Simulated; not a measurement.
Program: an electronic-structure code. Geometries: PBE0-D4/def2-TZVP. ΔE: electronic, gas phase. CCSD(T)/CBS adds triple-zeta CCSD(T) − MP2 to the extrapolated MP2 energy (def2 sets, frozen cores). DFT in def2-TZVPP. Each species was taken in one conformer, which may not be the lowest.

Reaction (formal exchange of groups at a B–Si bond): `OB[Si](F)([SiH3])Cl` + `CS[SiH3]` → `OBCS[SiH3]` + `F[SiH]([SiH3])Cl`

```csv
species,B2PLYP energy (Eh)
`OB[Si](F)([SiH3])Cl`,-1241.88206
`CS[SiH3]`,-729.15985
`OBCS[SiH3]`,-829.85777
`F[SiH]([SiH3])Cl`,-1141.19488
```

Work out ΔE.

ΔE = (-829.85777) + (-1141.19488) − (-1241.88206) − (-729.15985) = -0.01074 Eh = -28.2 kJ/mol. CCSD(T)/CBS gives -28.2 kJ/mol.

Largest T1 diagnostic among the species: 0.013.

From PBE to PBE0 (25 % exact exchange), in def2-TZVPP and without D4, ΔE moves by −4.2 kJ/mol.

Wall times of runs on species here: PBE0-D4/def2-TZVP vibrational analysis (3 runs), 39 s to 5.4 min each. They ran on 2 to 4 threads of Arm Neoverse V2 or Intel Xeon Platinum 8259CL (where recorded). Some shared hosts; development build.
